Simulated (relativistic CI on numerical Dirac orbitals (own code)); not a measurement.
A reference radial Dirac CI calculation of Sg³⁺ gave the lowest total energy -40611.88014 Ha in 26 SCF steps, from this input:

```
atom Sg  Z=106  charge=3  electrons=103
nucleus A=269  rms_radius_fm=5.9666
hamiltonian dirac-coulomb  breit=on  qed=on  c_scale=1
orbitals kli  potential=per-configuration
slater_scale 1
correlation none
mixing on
grid step=0.0125 r_max=80.9
scf mixing=0.4 start=green max_iterations=150 tolerance=2e-08 node_fill=0.05
configurations
  [Rn] 5f14 6d3
  [Rn] 5f14 6d 7s2
end
```

One setting was then changed, and the output read:

```
SCF 1: [Rn] 5f14 6d3
 iter      energy (Ha)   residual   last orbital (Ha)
    1    -40634.944556   3.66e+00     -3.02129
    2    -40714.194183   1.44e+00     -1.60740
    3    -40720.902914   4.81e-01     -1.26691
    4    -40721.776805   2.34e-01     -1.26622
    5    -40721.928719   4.97e-02     -1.22063
    6    -40721.923615   2.44e-02     -1.20745
error: SCF of 1s2 2s2 2p6 3s2 3p6 3d10 4s2 4p6 4d10 4f14 5s2 5p6 5d10 5f14 6s2 6p6 6d3 did not converge
end: not converged
```

(1) Which setting was changed?
A. iteration limit
B. Slater scale
C. charge
D. configuration list

Answers

(1) A. The iteration limit 6. This setting is bad on purpose; its numbers may not be properties of the ion.
